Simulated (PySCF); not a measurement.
**Electron correlation in Rn³⁺ (radon, charge +3)**

[Xe] 4f14 5d10 6s2 6p3, high-spin 4S determinant. All numbers are calculated (PySCF 2.14, scalar relativity through the core potential, in aug-cc-pV5Z-PP with ECP60MDF). Frozen: 5s2 5p6 5d10; 5 electrons correlated.

MP2 pair energies summed by pair of shells (mhartree):

| pair | energy | share (%) |
| --- | --- | --- |
| 6s-6p | -42.70 | 66.9 |
| 6p-6p | -13.35 | 20.9 |
| 6s-6s | -7.75 | 12.1 |

Total MP2 correlation energy: -63.80 mhartree.

Same-spin part -16.54 and opposite-spin part -47.25 mhartree; SCS-MP2 scales them by 1/3 and 6/5 to -62.22 mhartree.

Spin-orbit coupling is strong in this species, so the high-spin LS determinant is a model state.
